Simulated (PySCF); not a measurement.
Sb2, charge -1, doublet, at a GFN2-xTB geometry (a state made from the parent by changing its charge; the spin is typed, not shown lowest) (core potentials on Sb).

PySCF was given this input:
```python
from pyscf import gto, scf, dft

mol = gto.M(
    atom='''
Sb   -0.00000000   -0.00000000   -1.26045579
Sb    0.00000000    0.00000000    1.26045579
''',
    basis='def2-tzvp',
    ecp={'Sb': 'def2-tzvp'},
    charge=-1,
    spin=1,
    verbose=4,
)

mf = dft.UKS(mol)
mf.xc = 'camb3lyp'
mf.kernel()
```

### Question
What does this run give for the HOMO energy, total energy, number of basis functions, Mulliken (on the basis functions themselves) charges in atom order, nuclear repulsion energy, <S^2>?

### Answer

| Quantity | Result |
|---|---|
| HOMO energy | -0.44 eV |
| total energy | -480.5453 Eh |
| number of basis functions | 100 |
| Mulliken (on the basis functions themselves) charges in atom order | Sb1 -0.50, Sb2 -0.50 |
| nuclear repulsion energy | 111.0450 Eh |
| <S^2> | 0.757 |

These values belong to the state on which the SCF converged, which isn't shown to be the lowest.
